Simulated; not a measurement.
Start from `CB(F)I` and change one atom or group to get `[CH3][AlH][B](C)F`.

PBE0-D4/def2-TZVP geometries, multiplicity 1. Each molecule was computed in one conformer, which needn't be the lowest.

Elements past krypton have def2 core potentials.

```json
{"property": "LUMO energy (PBE/def2-TZVPP) / eV", "`CB(F)I`": "-1.87"}
{"property": "size of the dipole moment (B3LYP/def2-TZVPP) / D", "`CB(F)I`": "1.66"}
{"property": "size of the dipole moment (PBE/def2-TZVPP) / D", "`CB(F)I`": "1.61"}
{"property": "HOMO energy (PBE0/def2-TZVPP) / eV", "`CB(F)I`": "-7.65"}
{"property": "HOMO energy (PBE/def2-TZVPP) / eV", "`CB(F)I`": "-6.49"}
{"property": "HOMO energy (B3LYP/def2-TZVPP) / eV", "`CB(F)I`": "-7.40"}
```

(1) What does the change do to each property? (Best estimate.)

## Answers

(1) The calculation gave: 
```tsv
property	`[CH3][AlH][B](C)F`	shift
LUMO energy (PBE/def2-TZVPP) / eV	-2.06	-0.19
size of the dipole moment (B3LYP/def2-TZVPP) / D	1.26	-0.40
size of the dipole moment (PBE/def2-TZVPP) / D	1.25	-0.36
HOMO energy (PBE0/def2-TZVPP) / eV	-6.85	0.80
HOMO energy (PBE/def2-TZVPP) / eV	-5.63	0.86
HOMO energy (B3LYP/def2-TZVPP) / eV	-6.68	0.72
```

With PBE0 the HOMO rises by 0.80 eV and the LUMO falls by 0.38 eV, so the gap narrows by about 1.18 eV. PBE moves the HOMO by 0.86 eV and ωB97M-V by 0.81 eV. Dipoles are sizes alone; their direction can turn.

B3LYP here is the variant with VWN-RPA as its local correlation; programs differ in this.

Spin–orbit coupling is left out; it splits and shifts lone-pair levels of the heavy atoms by tenths of an eV.

Positive LUMOs are unbound, so they and the gaps depend on the basis.

Wall times of runs on species here (7 to 12 atoms): PBE0-D4/def2-TZVPP single point (2 runs), 2.6 to 2.8 s each on 2 to 4 threads; B97M-V/def2-TZVPP single point, 7 s on 2 threads; wB97M-V/def2-TZVPP single point (2 runs), 10 to 11 s each on 2 to 4 threads; PBE0-D4/def2-TZVP vibrational analysis, 2.4 min on 2 threads; PBE0-D4/def2-TZVP relaxation (2 runs), 2.2 to 3.7 min each on 2 to 4 threads. The processor was Arm Neoverse V2 (where recorded). Some hosts were shared, so the times are rough. The program was a development build.
